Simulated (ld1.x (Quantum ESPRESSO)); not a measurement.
**PBE ultrasoft dataset for promethium (Pm), scalar-relativistic all-electron reference.**

ld1.x (Quantum ESPRESSO) 7.5 input, shortened:

```
&input
   title='Pm', zed=61., rel=1, dft='PBE', iswitch=3,
   config='[Xe] 4f5 5d0.5 6s1.5 6p0'
 /
 &inputp
   pseudotype=3, tm=.true., lloc=-2, rcloc=2.70,
   nlcc=.false.,
   which_augfun='PSQ', rmatch_augfun=1.00
 /
8
5S  1  0   2.00   0.00  2.20  2.35  0.0
6S  2  0   1.50   0.00  2.20  2.35  0.0
5P  2  1   6.00   0.00  2.80  3.60  0.0
6P  3  1   0.00   0.00  2.80  3.60  0.0
5D  3  2   0.50   0.00  3.45  3.70  0.0
5D  3  2   0.00   0.40  3.45  3.70  0.0
4F  4  3   5.00   0.00  1.25  1.50  0.0
4F  4  3   0.00   1.25  1.25  1.50  0.0
 &test
   configts(1)='4f5 5s2 5p6 5d0.5 6s1.5 6p0'
 /
```

All-electron outer shells of the reference configuration (PBE, scalar-relativistic, ld1.x):

```json
{"shell": "4p", "level (eV)": "-236.13", "outermost node (bohr)": "0.31", "outermost maximum (bohr)": "0.58"}
{"shell": "4d", "level (eV)": "-122.18", "outermost node (bohr)": "0.29", "outermost maximum (bohr)": "0.60"}
{"shell": "5s", "level (eV)": "-41.23", "outermost node (bohr)": "0.70", "outermost maximum (bohr)": "1.29"}
{"shell": "5p", "level (eV)": "-22.07", "outermost node (bohr)": "0.75", "outermost maximum (bohr)": "1.46"}
{"shell": "6s", "level (eV)": "-3.32", "outermost node (bohr)": "1.74", "outermost maximum (bohr)": "3.77"}
{"shell": "4f", "level (eV)": "-1.56", "outermost node (bohr)": "–", "outermost maximum (bohr)": "0.64"}
{"shell": "5d", "level (eV)": "-1.46", "outermost node (bohr)": "0.86", "outermost maximum (bohr)": "2.23"}
{"shell": "6p", "level (eV)": "-1.11", "outermost node (bohr)": "2.11", "outermost maximum (bohr)": "5.15"}
```

Calculated quality:

```
Cutoffs needed                            : 60 Ry and 100 Ry (the cutoffs (Ry, on a coarse ladder) from which the occupation-weighted sum of valence levels, in a spherical-Bessel basis at the reference potential, stays within 10 and 1 mRy of its value at 400 Ry)
Ghost test                                : no extra level below or beside the all-electron valence levels (s, p, d, f tested) (spherical-Bessel basis up to 400 Ry, 20 bohr box)
Configuration tests                       : test run stopped at test 5 of 7 (negative rho)
Lowest eigenvalue of the overlap operator : 0.09 (s channel)
Density cutoff estimated by the generator : 694 Ry
```

Generation and tests took about 2.4 s on one core of a shared server CPU.
